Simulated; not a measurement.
Reactions of CH$_{8}$AlFSi$_{2}$ (`C[SiH2][Al]([F])[SiH3]`).

Calculated with an electronic-structure code (gas phase, PBE0-D4/def2-TZVP geometries, no zero-point term in ΔE). CBS: MP2 limit from def2 TZ/QZ plus the TZ coupled-cluster correction, frozen cores. Functionals use def2-TZVPP. Elements past krypton have def2 core potentials. For As, Ge, In, Sn outer-core shells are correlated without core-valence functions, which leaves a few kJ/mol of doubt a bond. Scalar relativity is left out up to krypton. Each species was taken in one conformer, which may not be the lowest.

```tsv
reaction	PBE0-D4 (eV)	B2PLYP (eV)	PBE-D4 (eV)
`C[SiH2][Al]([F])[SiH3]` + `O[AsH2]` → `[SiH3]O[AsH2]` + `C[SiH2][AlH][F]`	-0.68	-0.92	-0.59
`C[SiH2][Al]([F])[SiH3]` + `[OH][In]([SH])[O][SiH3]` → `[SiH3][O][In]([SH])[O][SiH3]` + `C[SiH2][AlH][F]`	-0.76	-0.99	-0.64
`C[SiH2][Al]([F])[SiH3]` + `C1[SiH2][AsH]1` → `[SiH3][As]1C[SiH2]1` + `C[SiH2][AlH][F]`	-0.28	-0.31	-0.24
`C[SiH2][Al]([F])[SiH3]` + `C[CH2][SnH2][F]` → `C[CH2][SnH2][SiH3]` + `C[SiH2][Al]([F])[F]`	-1.53	-1.60	-1.45
`C[SiH2][Al]([F])[SiH3]` + `[OH][GeH2][SiH3]` → `[SiH3][O][GeH2][SiH3]` + `C[SiH2][AlH][F]`	-0.79	-1.03	-0.68
`C[SiH2][Al]([F])[SiH3]` + `[BH2][AlH][CH3]` → `[BH2][AlH][CH2][SiH3]` + `C[SiH2][AlH][F]`	0.07	-0.03	0.12
`C[SiH2][Al]([F])[SiH3]` + `CC(N)N` → `CC(N)N[SiH3]` + `C[SiH2][AlH][F]`	-0.25	-0.41	-0.19
```

Question: Give the CCSD(T)/CBS values in the same order. (Best estimate.)

Answer: The calculation gave: -0.87, -0.97, -0.35, -1.62, -0.99, -0.04, -0.38 eV.

Largest T1 diagnostic: 0.016, for `[OH][In]([SH])[O][SiH3]`.

Wall times of runs on species here (5 to 15 atoms): PBE-D4/def2-TZVPP single point (17 runs), 1.1 to 8.5 s each on 2 to 4 threads, plus one NVIDIA H100 GPU for 2 of the runs; PBE0-D4/def2-TZVP vibrational analysis (11 runs), 28 s to 3.5 min each on 2 to 4 threads. They ran on various AMD EPYC, Arm Neoverse and Intel Xeon processors (where recorded). Some hosts and some GPUs were shared, and the program was a development build.
